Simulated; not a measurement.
PBE exchange is replaced step by step with exact exchange (0 % is PBE, 25 % PBE0; no dispersion term), basis def2-SVP. System: Ti(OiPr)Cl3 (C3H7Cl3OTi). The state is a singlet with charge 0. Geometry: r2SCAN-D4/def2-SVP.

Geometry of the singlet:

```
atom   x (Å)   y (Å)   z (Å)
 Ti1   2.062   1.008  -0.259
  O2   0.911  -0.275  -0.169
  C3  -0.380  -0.828   0.095
  C4  -1.248  -0.625  -1.134
  C5  -0.938  -0.187   1.354
  H6  -0.209  -1.907   0.265
  H7  -1.373   0.450  -1.335
  H8  -2.241  -1.072  -0.974
  H9  -0.791  -1.097  -2.016
 H10  -0.242  -0.314   2.197
 H11  -1.099   0.891   1.191
 H12  -1.901  -0.648   1.622
Cl13   2.862   1.335   1.758
Cl14   0.944   2.784  -0.905
Cl15   3.641   0.485  -1.691
```

```
exact exchange (%)  HOMO (eV)  LUMO (eV)  gap (eV)
                10      -7.96      -3.38      4.58
                15      -8.26      -3.25      5.01
                25      -8.86      -2.98      5.89
                40      -9.77      -2.54      7.23
```

**Question.** Fit a straight line to the column «gap (eV)» against the share of exact exchange and predict its value at 0 %.

**Answer.** With x = exact exchange (%) and y = gap (eV): mean x = 22.5, mean y = 5.678; Σ(x − x̄)(y − ȳ) = 46.43, Σ(x − x̄)² = 525; slope b = 0.08844, intercept a = ȳ − b·x̄ = 3.688. The residuals of the fitted rows reach 0.01. At x = 0 the line gives 3.688 + (0.08844 × 0) = 3.69; the run gave 3.74, 0.05 more than the line.

Timing: 5 timed runs behind this (inputs of 15 atoms) needed 4.1 to 6 s of wall time each (median 4.9 s), on 4 threads of Arm Neoverse V1. Launch command: `dft run in.yaml --threads 4 --pin off --events-out ev --progress --plain --max-ram 4787MiB`. The hosts were shared with other jobs. The program was a development build.
